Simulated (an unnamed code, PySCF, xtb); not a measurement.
Isomers of C3H4S3. Gas-phase values, no solvent. One relaxed conformer stands for each flexible species; it need not be the lowest. Strings in code marks are SMILES.

Quantity: electronic energy of isomers of C3H4S3 relative to `SC1=CCSS1` (H–S–C–S torsion 48°), in eV. The restricted reference of `S=C(S)/C=C/S`, `S=CCC(=S)S`, `C1=CSSCS1`, `S=C1C[C@@H](S)S1`, `S=C1CS[C@@H]1S`, `S=CC(=S)CS` and `SC1=CCSS1` is unstable towards unrestricted orbitals.

Level 1: frozen-core CCSD(T)/cc-pVTZ // PBE-D3(BJ)/def2-TZVP (unnamed code)
Level 2: PBE-D3(BJ)/def2-TZVP (PySCF)
Level 3: HF/cc-pVTZ // PBE-D3(BJ)/def2-TZVP (unnamed code)
Level 4: GFN2-xTB (xtb)

```
species                                   level 2  level 3  level 4
----------------------------------------  -------  -------  -------
`C#C[C@@H](S)SS`                             1.61     1.30     1.55
`S=C1CS[C@@H]1S` (S–C–S–H torsion 87°)       0.72     0.75     0.99
`S=C1C[C@@H](S)S1` (S–C–S–H torsion 58°)    0.185    0.285     0.57
`SSC1=C[C@@H]1S`                             1.85     1.90     1.95
`C1=CSSCS1`                                -0.128    0.042    0.140
`SSC1=C(S)C1`                                1.71     1.84     1.85
`C1CC12SSS2`                                 1.08     1.16    0.213
`S=CC(=S)CS`                                 0.78     0.71     1.21
`S=CCC(=S)S`                                 0.57     0.48     1.08
`C=CC1SSS1` (C–C–C–S torsion 125°)           0.84     0.72     0.45
`CSC(S)=C=S`                                 0.75     0.84     1.49
`S=C(S)/C=C/S`                              0.255    0.280     0.78
```

Question: What does level 1 give for each, and how far do the other levels lie from it on average?

Answer: 
- `C#C[C@@H](S)SS`: 1.46
- `S=C1CS[C@@H]1S` (S–C–S–H torsion 87°): 0.65
- `S=C1C[C@@H](S)S1` (S–C–S–H torsion 58°): 0.215
- `SSC1=C[C@@H]1S`: 1.99
- `C1=CSSCS1`: 0.004
- `SSC1=C(S)C1`: 1.91
- `C1CC12SSS2`: 1.12
- `S=CC(=S)CS`: 0.60
- `S=CCC(=S)S`: 0.46
- `C=CC1SSS1` (C–C–C–S torsion 125°): 0.76
- `CSC(S)=C=S`: 0.87
- `S=C(S)/C=C/S`: 0.316
Mean absolute difference from level 1, which has limits of its own, over these rows (drawn at random from the members that have all these levels): level 2 0.111 eV, level 3 0.068 eV, level 4 0.380 eV.
